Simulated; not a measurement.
Ru(C5H4SiH3)2 (C10H14RuSi2), relaxed as a triplet with UKS PBE-D4/def2-SVP, starting from the PBE-D4/def2-SVP geometry of the neutral singlet. Force threshold 0.03 eV/Å.

In the def2 sets Ru takes a core potential; there is no spin–orbit coupling. The relaxation made no stability test and no search for a lower SCF solution. At PBE-D4/def2-SVP a singlet of charge 0 lies 2.69 eV below the triplet, each at its own geometry.

Start:

```xyz
27

Ru    0.012    0.052    0.027
C     0.142    0.952   -1.954
Si    1.761    0.926   -2.894
C    -0.878   -0.080   -1.955
C    -1.900    0.280   -1.009
C    -1.529    1.537   -0.411
C    -0.278    1.952   -0.989
H     2.810    1.659   -2.103
H     1.649    1.589   -4.245
H     2.195   -0.498   -3.111
H    -0.869   -0.986   -2.574
H    -2.805   -0.299   -0.786
H    -2.103    2.085    0.347
H     0.268    2.871   -0.742
C    -0.153   -1.001    1.928
Si   -1.823   -1.201    2.751
C     0.434   -1.881    0.935
C     1.669   -1.301    0.477
C     1.864   -0.059    1.180
C     0.749    0.127    2.071
H    -2.403    0.156    3.041
H    -1.732   -1.957    4.054
H    -2.747   -1.960    1.839
H     0.005   -2.830    0.588
H     2.345   -1.732   -0.272
H     2.716    0.622    1.062
H     0.604    0.980    2.745
```

```csv
step,energy (eV),largest force component (eV/Å),SCF passes
1,-28901.0608,1.491,31
2,-28901.5285,0.417,43
3,-28901.6310,0.274,46
4,-28901.6754,0.369,38
5,-28901.7268,0.214,33
6,-28901.7737,0.148,32
7,-28901.7901,0.074,31
8,-28901.7949,0.055,32
9,-28901.7997,0.035,29
10,-28901.8007,0.041,24
11,-28901.8016,0.017,25
12,-28901.8027,0.032,26
13,-28901.8033,0.031,25
14,-28901.8036,0.016,25
```

Force components are those of the run's own axes.

End:

```tsv
atom	x (Å)	y (Å)	z (Å)
Ru1	0.001	0.002	0.001
C2	0.249	1.112	-2.248
Si3	1.806	1.282	-3.261
C4	-0.649	-0.016	-2.210
C5	-1.754	0.264	-1.319
C6	-1.467	1.512	-0.670
C7	-0.192	1.971	-1.177
H8	2.841	2.056	-2.487
H9	1.568	2.015	-4.558
H10	2.349	-0.080	-3.604
H11	-0.579	-0.902	-2.856
H12	-2.657	-0.350	-1.203
H13	-2.105	2.049	0.044
H14	0.297	2.908	-0.875
C15	-0.249	-1.115	2.246
Si16	-1.808	-1.292	3.256
C17	0.199	-1.970	1.176
C18	1.473	-1.504	0.673
C19	1.752	-0.255	1.324
C20	0.642	0.018	2.212
H21	-2.369	0.068	3.581
H22	-1.566	-2.007	4.562
H23	-2.831	-2.087	2.487
H24	-0.284	-2.909	0.872
H25	2.116	-2.037	-0.039
H26	2.652	0.363	1.212
H27	0.566	0.903	2.859
```

By distances, no bond broke or formed. The bond that changes most is Ru1–C2, from 2.18 to 2.52 Å (atoms count from 1).

The force fell under the threshold at step 11, but the optimiser went on and released 0.002 eV more. No frequencies were taken in this run, so the end may be a saddle point.

Run time 2.7 min (4 threads of Arm Neoverse V1 on a shared host).
